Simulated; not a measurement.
Reactions of C7H16O, SMILES `CCCCC(O)CC`.

Computed with an electronic-structure code on PBE0-D4/def2-TZVP structures; ΔE is electronic, products minus reactants. CCSD(T)/CBS is the MP2 limit (def2-TZVPP, def2-QZVPP) plus CCSD(T) − MP2 in def2-TZVPP, frozen cores. This one scheme is used for every species, atoms too. DFT in def2-TZVPP. B3LYP here is the variant with VWN-RPA as its local correlation; programs differ in this. No spin–orbit coupling; open shells (•) take unrestricted orbitals. Spin–orbit coupling would lower the free atoms: a little for C, O. Bonds to Se are less sure, by a few kJ/mol each and by 10 to 20 or more in all where they break to atoms, as the def2 sets lack core-valence functions. Scalar relativity is left out up to krypton. Each species was taken in one conformer, which may not be the lowest.

```csv
reaction,B3LYP-D4 (eV),CCSD/CBS(def2) (eV)
`CCCCC(O)CC` → 7 C• + 16 H• + O•,99.07,97.94
`CCCCC(O)CC` + `[SiH3][SeH]` → `CC[Se][SiH3]` + `CCCCCO`,0.15,0.20
`CCCCC(O)CC` + H₂ → `CCCCCCC` + H₂O,-0.91,-1.01
`CCCCC(O)CC` + `CCCCl` → `CCCCCCl` + `CCC(O)CC`,-0.03,-0.02
`CCCCC(O)CC` + `NCS` → `CCSCN` + `CCC(O)CC`,-0.15,-0.08
`CCCCC(O)CC` → `CCCCCCCO`,0.17,0.17
`CCCCC(O)CC` + H₂ → `CCC(C)O` + propane,-0.70,-0.69
`CCCCC(O)CC` + H₂ → `CCC(O)CC` + ethane,-0.69,-0.67
`CCCCC(O)CC` + CH₃NH₂ → `CCCCNC` + `CCCO`,0.29,0.36
```

Question: Give the CCSD(T)/CBS values in the same order. (An estimate is asked.)

Answer: The calculation gave: 99.12, 0.20, -0.96, -0.02, -0.10, 0.18, -0.63, -0.61, 0.37 eV.

Largest T1 diagnostic: 0.010, for `CCSCN`.

Wall-clock times of runs on species here (2 to 15 atoms): CCSD(T)/def2-QZVPP single point (3 runs), 0.15 s to 4.8 min each on 2 threads; PBE0-D4/def2-TZVP vibrational analysis (11 runs), 0.15 s to 3.3 min each on 2 to 4 threads. They ran on various Arm Neoverse and Intel Xeon processors (where recorded). Some hosts were shared, and the program was a development build.
